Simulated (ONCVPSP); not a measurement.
**protactinium (Pa): one change to an ONCV potential, before and after**

| Quantity | Value |
| --- | --- |
| Element | protactinium (Pa) |
| Generator | ONCVPSP 4.0.1 |
| Type | optimised norm-conserving Vanderbilt (ONCV) |
| Functional | PBE |
| Relativity | scalar-relativistic |
| Frozen core | [Xe] 4f14 5d10 |
| Valence charge | 13 |
| Reference configuration | 5f2 6s2 6p6 6d1 7s1.75 7p0.25 |
| Partial waves | 6s+7s: rc 2.85 bohr, ncon 4, nbas 8, qcut 5 1/bohr, 2 projectors; 6p+7p: rc 3.35 bohr, ncon 5, nbas 9, qcut 4.6 1/bohr, 2 projectors; 6d: rc 4.00 bohr, ncon 3, nbas 7, qcut 3.5 1/bohr, 2 projectors, debl 1.4 Ha; 5f: rc 1.65 bohr, ncon 5, nbas 10, qcut 8.6 1/bohr, 1 projector |
| Local potential | polynomial inside 1.15 bohr (lpopt 3, dvloc0 6 Ha) |
| Core correction | Teter function, fcfact 3, rcfact 1.1 |

All-electron outer shells of the reference configuration (PBE, scalar-relativistic, ld1.x):

```json
{"shell": "5p", "level (eV)": "-197.26", "outermost node (bohr)": "0.41", "outermost maximum (bohr)": "0.71"}
{"shell": "5d", "level (eV)": "-93.45", "outermost node (bohr)": "0.43", "outermost maximum (bohr)": "0.82"}
{"shell": "6s", "level (eV)": "-46.03", "outermost node (bohr)": "0.80", "outermost maximum (bohr)": "1.39"}
{"shell": "6p", "level (eV)": "-22.75", "outermost node (bohr)": "0.91", "outermost maximum (bohr)": "1.65"}
{"shell": "7s", "level (eV)": "-4.38", "outermost node (bohr)": "1.79", "outermost maximum (bohr)": "3.54"}
{"shell": "5f", "level (eV)": "-2.69", "outermost node (bohr)": "0.45", "outermost maximum (bohr)": "1.11"}
{"shell": "6d", "level (eV)": "-2.64", "outermost node (bohr)": "1.10", "outermost maximum (bohr)": "2.46"}
{"shell": "7p", "level (eV)": "-1.34", "outermost node (bohr)": "2.27", "outermost maximum (bohr)": "5.02"}
```

Change: local potential polynomial inside 1.15 bohr (lpopt 3, dvloc0 8 Ha).

Cutoffs: the cutoffs (Ha) at which the residual kinetic energy of the hardest occupied pseudo-wave falls to 1 and 0.1 mHa per electron; they do not see the model core or the augmentation charge, which bear on the density cutoff. Errors are all-electron minus pseudo energies relative to the spin-unpolarised reference configuration.

Q: What does the change do?

A: The potential gets neither clearly harder nor softer (35 Ha and 100 Ha → 35 Ha and 100 Ha); the bound ghosts move from d, s to d; the lowest positive-energy flag moves from p at 48.9 eV to s at 12.1 eV; the errors of the 3 common tests hardly move; the range in which the s phases agree narrows (upper end 3.0 → 0.4). In the separable form a ghost depends on how the local part lies against the semilocal potential of the channel, so the choice of the local part can create or remove one.

```csv
quantity,base,changed
"cutoff, loose",35 Ha,35 Ha
"cutoff, tight",100 Ha,100 Ha
bound ghosts,"s, d",d
GHOST(+) flags under 300 eV,p at 48.9 eV,"s at 12.1 eV, p at 58.6 eV"
tests with a reliable result,3 of 4,3 of 4
"error for 5f2 6s2 6p6 6d1 7s2 7p0, meV [ΔE -0.75 eV]",+0.3,+0.3
"error for 5f2 6s2 6p6 6d1 7s1 7p0, meV [ΔE 5.83 eV]",-3.8,-3.8
"error for 5f2 6s2 6p6 6d1 7s0 7p0, meV [ΔE 17.66 eV]",-13,-14
s: phases at 2.89 bohr within 0.05 rad from the reference energy up to (Ha; the scan ends near 5),3.0,0.4
p: phases at 3.39 bohr within 0.05 rad from the reference energy up to (Ha; the scan ends near 5),1.5,1.8
d: phases at 4.06 bohr within 0.05 rad from the reference energy up to (Ha; the scan ends near 5),2.2,2.2
f: phases at 1.68 bohr within 0.05 rad from the reference energy up to (Ha; the scan ends near 5),2.6,2.6
"rms error of d²Exc/dni dnj with the model core, mHa",2.78,2.78
```

 A true bound ghost makes a file unfit for plane-wave use even where its test errors are small: the radial tests pick states by their node count and pass the ghost by.

Of two timed runs behind this, the shorter took 8 s of wall time and the longer 8.5 s, on one thread (processor not recorded).
